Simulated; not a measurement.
Input:

Input:
```yaml
crystal:
  periodic: [false, false, false]
  atoms:
    - {symbol: Ba, position_ang: [-0.00000000, -0.00000000, -0.24333519]}
    - {symbol: O, position_ang: [0.00000000, 0.00000000, 1.70334633]}
basis:
  gaussian:
    orbitals: def2-TZVPD
hamiltonian:
  xc: {name: SVWN5}
magnetization: {spin_polarized: true, initial_magnetization: 2}
```

Problem. What final total energy does it print?

Solution. -100.07189 Eh (SVWN5/def2-TZVPD). The basis has 80 functions.

This state (charge 0, triplet) is run at the relaxed geometry of the species with charge 0 and multiplicity 1, and is a spin state other than that species' own.
